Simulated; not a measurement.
Task: These are the eigenvalues of the occupied orbitals of an atom or ion with whole-number occupations (Ry). Calculated with a radial shooting solver on a logarithmic mesh with Libxc functionals: scalar-relativistic Kohn-Sham, LDA (Slater exchange, Perdew-Wang correlation), spin-polarised, spherical densities, point nucleus.

1s down: -10776.17
1s up: -10776.17
2s up: -2092.677
2s down: -2092.676
2p up: -1669.996
2p down: -1669.994
3s up: -545.1091
3s down: -545.0870
3p up: -430.4175
3p down: -430.3942
3d up: -346.0088
3d down: -345.9896
4s up: -147.6337
4s down: -147.6173
4p up: -110.3827
4p down: -110.3675
4d up: -78.24433
4d down: -78.22759
4f up: -45.92823
4f down: -45.90510
5s up: -35.84819
5s down: -35.78201
5p up: -23.83635
5p down: -23.75565
5d up: -12.75671
5d down: -12.66708
6s up: -6.82547
6s down: -6.75229
6p up: -4.00886
6p down: -3.95800
5f up: -2.68908
5f down: -2.60531

Which element is it, and in what charge state? The configuration may be excited. Open shells, if any, are filled with parallel spins first.

Result: Z = 101, mendelevium, charge +3: Md3+ in [Rn] 5f12. The list shows which subshells hold electrons but not how many an open one holds; the 1s level, -5388.1 hartree, gives Z - s = 103.8 by -(Z - s)^2/2, which with screening and relativity narrows Z to a few neighbours, and the depths of the outer levels then fix element, charge and occupations together.

Time and hardware: the calculation behind this took 0.32 s of wall time on one thread (processor not recorded).
